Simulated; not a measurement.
The numbers below are computed, except where a source is named.
Problem. Coulomb parameter of the 4f shell of the praseodymium ion Pr+ in the model configuration [Xe] 4f3 6s1, as a second difference U = [E(n + 0.5) + E(n - 0.5) - 2 E(n)] / (0.5)^2 with all orbitals relaxed. "Bare": the charge of the atom changes with n. "Screened": the 6s shell takes up the change at fixed total charge, which measures U(4f,4f) + U(6s,6s) - 2 U(4f,6s). Code: a radial shooting solver on a logarithmic mesh with Libxc functionals. Model: scalar-relativistic Kohn-Sham, PBE, spin-unpolarised, spherical densities, point nucleus. Estimate both.

Solution. U(bare) = 12.463 eV, U(screened by 6s) = 4.823 eV, against the Slater integral F0(4f,4f) = 22.181 eV with frozen orbitals.

Timing: 5 timed runs behind this took 0.16 s of wall time each, on one thread (processor not recorded).
